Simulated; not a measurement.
Results of a calculation; reference values are marked as such.
Ra LXXIV, configuration [Ne] 3s2 3p3.

Code: a radial shooting solver on a logarithmic mesh with Libxc functionals. Model: Dirac Kohn-Sham, LDA (Slater exchange, Perdew-Wang correlation), spin-unpolarised, spherical densities, point nucleus; open shells fill j = l - 1/2 first.

Energy parts (eV):
part                       energy
total                  -497350.42
kinetic                 626767.24
electron-nucleus      -1160315.37
Hartree                  41461.33
exchange-correlation     -5263.63

Orbitals (lengths in bohr, moments of r in powers of bohr):
orbital,occ.,eigenvalue (eV),<1/r>
1s1/2,2,-110546.0,113.8
2s1/2,2,-25421.46,28.79
2p1/2,2,-24794.27,28.63
2p3/2,4,-21653.29,21.88
3s1/2,2,-10205.52,11.37
3p1/2,2,-9976.144,11.26
3p3/2,1,-9128.460,9.408

The highest occupied level is 3p3/2 at -9128.5 eV. Summed over all electrons, <r^2> = 0.1510 bohr^2, which gives a Langevin (diamagnetic) susceptibility term of -0.12 x 10^-6 cm^3/mol. For comparison, the ionisation energy in NIST's Atomic Spectra Database is 9200 eV (theoretical). In exact Kohn-Sham theory the highest level is minus the ionisation energy, but local and semilocal functionals leave it too shallow, through self-interaction and a potential that decays too fast; potentials with the right tail come closer.

Beside tabulated values, note that spin-unpolarised runs miss the spin-polarisation part of the exchange energy of open shells.

The calculation behind this took 0.05 s on one thread (processor not recorded).
